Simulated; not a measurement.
Reactions of `CC#C[SiH2]Cl`.

Isolated molecules relaxed with PBE0-D4/def2-TZVP; ΔE leaves out vibrations. CCSD(T)/CBS adds triple-zeta CCSD(T) − MP2 to the extrapolated MP2 energy (def2 sets, frozen cores). This one scheme is used for every species, atoms too. No spin–orbit coupling; open shells (•) take unrestricted orbitals. Spin–orbit coupling would lower the free atoms: a little for C, Cl, Si. Bonds to Ge are less sure, by a few kJ/mol each and by 10 to 20 or more in all where they break to atoms, as the def2 sets lack core-valence functions. Scalar relativity is left out up to krypton. Each species was taken in one conformer, which may not be the lowest.

(1) Order these by ΔE at CCSD(T)/CBS, lowest first. (An estimate is asked.)
A. `CC#C[SiH2]Cl` + CH₄ → `CC#C[SiH2]C` + HCl
B. `CC#C[SiH2]Cl` → `[SiH3]C1=C(Cl)C1`
C. `CC#C[SiH2]Cl` → 3 C• + Cl• + 5 H• + Si•
D. `CC#C[SiH2]Cl` → `C#CC` + `[SiH]Cl`
E. `CC#C[SiH2]Cl` + `CB[SiH2]CC` → `CB[SiH2][SiH2]Cl` + `CC#CCC`
F. `CC#C[SiH2]Cl` + `[OH][GeH3]` → `CC#C[O][GeH3]` + `[SiH3]Cl`
G. `CC#C[SiH2]Cl` + `[SiH3]Cl` → `Cl[SiH2]C#C[SiH2]Cl` + CH₄
H. `CC#C[SiH2]Cl` + `F[Si](S)(Cl)Cl` → `F[Si](Cl)(Cl)S[SiH2]Cl` + `C#CC`

Largest T1 diagnostic: 0.013, for `[SiH]Cl`.

Results:

(1) G (-13.8 kcal/mol), H (-5.6 kcal/mol), E (+10.1 kcal/mol), A (+24.0 kcal/mol), F (+32.3 kcal/mol), D (+57.0 kcal/mol), B (+63.8 kcal/mol), C (+939.4 kcal/mol).

Wall times of runs on species here (2 to 16 atoms): PBE0-D4/def2-TZVP vibrational analysis (8 runs), 1.5 s to 4 min each on 2 to 4 threads; PBE0-D4/def2-TZVP relaxation (16 runs), 0.65 s to 1.9 min each on 2 to 4 threads, plus one NVIDIA H100 GPU for one of the runs. They ran on various AMD EPYC, Arm Neoverse and Intel Xeon processors (where recorded). Some hosts and some GPUs were shared with other jobs. The program was a development build.
